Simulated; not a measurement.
A set of 12 reactions (substitution), with CCSD(T)/CBS values in kJ/mol:

```tsv
reaction	ΔE
`OCCO[SiH3]` + H₂Te → `OC[TeH]` + `CO[SiH3]`	19.5
`FC(F)(F)C(F)(F)Br` + HBr → `FC(F)(Br)C(F)(F)Br` + H–F	26.9
`O=Cc1ccco1` + HI → `Ic1ccco1` + `C=O`	64.1
`C[SiH](O)I` + `OBCCl` → `COBCCl` + `O[SiH2]I`	117.4
`CB(N)Cl` + `[OH][Sn][Br]` → `C[O][Sn][Br]` + `NBCl`	92.0
`CO[Si](F)(F)SC` + `C#CNCN` → `C#CN(C)CN` + `CO[Si](F)(F)S`	5.4
`BCC(F)Br` + H–F → `FC(F)Br` + `BC`	39.0
`CCSCC` + `C=CCS` → `C=CCSCC` + `CCS`	-9.5
`CO[SiH](C)[GeH3]` + `[OH][GeH2][SeH]` → `C[O][GeH2][SeH]` + `CO[SiH2][GeH3]`	104.1
`CN(C)B(F)S` + `NCCN` → `CNCCN` + `CNB(F)S`	3.4
`C=C(O)NC` + H–F → `C=C(O)F` + CH₃NH₂	50.2
`O=Cc1ccco1` + `OB(O)S` → `O=COB(O)S` + `c1ccoc1`	-9.9
```

Computed with an electronic-structure code on PBE0-D4/def2-TZVP structures; ΔE is electronic, products minus reactants. CCSD(T)/CBS adds triple-zeta CCSD(T) − MP2 to the extrapolated MP2 energy (def2 sets, frozen cores). This one scheme is used for every species. Functionals use def2-TZVPP. B3LYP here is the variant with VWN-RPA as its local correlation; programs differ in this. def2 core potentials past Kr. For Br, Ge, I, Se, Sn, Te outer-core shells are correlated without core-valence functions, which leaves a few kJ/mol of doubt a bond. Scalar relativity is left out up to krypton. Each species was taken in one conformer, which may not be the lowest.

(1) Give the mean, mean absolute and largest difference (level minus CCSD(T)/CBS, kJ/mol) for: PBE-D4, B3LYP-D4, ωB97X-V, ωB97M-V, B2PLYP, PBE, MP2/def2-TZVPP, SCS-MP2/def2-TZVPP, CCSD/def2-TZVPP, CCSD(T)/def2-TZVPP, SCS-MP2/def2-QZVPP, HF/CBS(def2), MP2/CBS(def2), CCSD/CBS(def2). (Estimate.)

The largest T1 diagnostic in the set is 0.015, for `O=COB(O)S` (customary mark 0.02).

CCSD(T)/CBS is a level of theory with its own doubt, and the functionals carry their triple-zeta basis error, so these figures describe this set and don't rank the functionals.

Results:

(1) The program gave:
```
             level  mean  mean absolute  largest
            PBE-D4  -1.6            5.9    -19.8
          B3LYP-D4  -2.3            6.8    -18.1
           ωB97X-V  -1.9            7.6    -18.1
           ωB97M-V  -0.3            5.4    -16.2
            B2PLYP  -2.0            6.1    -17.0
               PBE  -2.3            8.2    -25.2
    MP2/def2-TZVPP   1.1            2.9      7.2
SCS-MP2/def2-TZVPP  -1.9            3.4     -6.9
   CCSD/def2-TZVPP  -0.6            5.5     14.6
CCSD(T)/def2-TZVPP  -0.8            4.1      8.9
SCS-MP2/def2-QZVPP  -1.3            1.9     -5.0
      HF/CBS(def2)  -2.8           15.9     46.6
     MP2/CBS(def2)   1.9            6.1    -12.4
    CCSD/CBS(def2)   0.2            1.6      5.7
```

Wall-clock times of runs on species here (2 to 16 atoms): PBE-D4/def2-TZVPP single point (45 runs), 0.2 to 12 s each on 2 to 8 threads, plus one NVIDIA H100 GPU for 4 of the runs; CCSD(T)/def2-QZVPP single point (7 runs), 0.75 to 16 s each on 2 threads, plus one NVIDIA H100 GPU for 2 of the runs; MP2/def2-QZVPP single point (38 runs), 3.4 to 57 s each on 2 to 8 threads, plus one NVIDIA H100 GPU for 7 of the runs; PBE0-D4/def2-TZVP vibrational analysis (35 runs), 1.2 s to 4.9 min each on 2 to 8 threads, plus one NVIDIA H100 GPU for 4 of the runs. They ran on various AMD EPYC, Arm Neoverse and Intel Xeon processors (where recorded). Some hosts and some GPUs were shared with other jobs. The program was a development build.
